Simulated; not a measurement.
Species: Ce11+. Configuration: [Kr] 4d(3/2: 4, 5/2: 5) 5s2 (not the ground configuration).

Method: Dirac Kohn-Sham, relativistic LDA (MacDonald-Vosko exchange, VWN5 correlation), spin-unpolarised, spherical densities, finite nucleus; Fermi nuclear charge, rms radius 4.8771 fm; computed with a radial shooting solver on a logarithmic mesh with Libxc functionals.

Energy parts (eV):
| part | energy |
|---|---|
| total | -239712.00 |
| kinetic | 256430.97 |
| electron-nucleus | -574947.69 |
| Hartree | 83779.40 |
| exchange-correlation | -4974.67 |

Orbitals (lengths in bohr, moments of r in powers of bohr; <r^-3> diverges for s and p1/2):
orbital  occ.  eigenvalue (eV)  <r^-3>      <r^4>  small-component weight
1s1/2       2        -40175.23       -  1.802e-06                4.58e-02
2s1/2       2        -6598.997       -  0.0002957                9.95e-03
2p1/2       2        -6249.290       -  0.0001855                1.00e-02
2p3/2       4        -5807.249    7038  0.0002309                9.40e-03
3s1/2       2        -1568.569       -    0.01202                3.05e-03
3p1/2       2        -1419.047       -    0.01114                3.00e-03
3p3/2       4        -1331.967    1423    0.01314                2.83e-03
3d3/2       4        -1068.326   234.2   0.009999                2.72e-03
3d5/2       6        -1049.511   213.1    0.01053                2.67e-03
4s1/2       2        -458.5165       -     0.2877                9.78e-04
4p1/2       2        -402.1427       -     0.3281                9.18e-04
4p3/2       4        -382.4521   323.7     0.3807                8.66e-04
4d3/2       4        -288.6161   45.86     0.5195                7.38e-04
4d5/2       5        -284.9919   41.45     0.5424                7.25e-04
5s1/2       2        -188.9964       -      4.767                3.24e-04

The highest occupied level is 5s1/2 at -189.00 eV. Summed over all electrons, <r^2> = 14.43 bohr^2, which gives a Langevin (diamagnetic) susceptibility term of -11.4 x 10^-6 cm^3/mol.

Time and hardware: the calculation behind this took 0.08 s of wall time on one thread (processor not recorded).
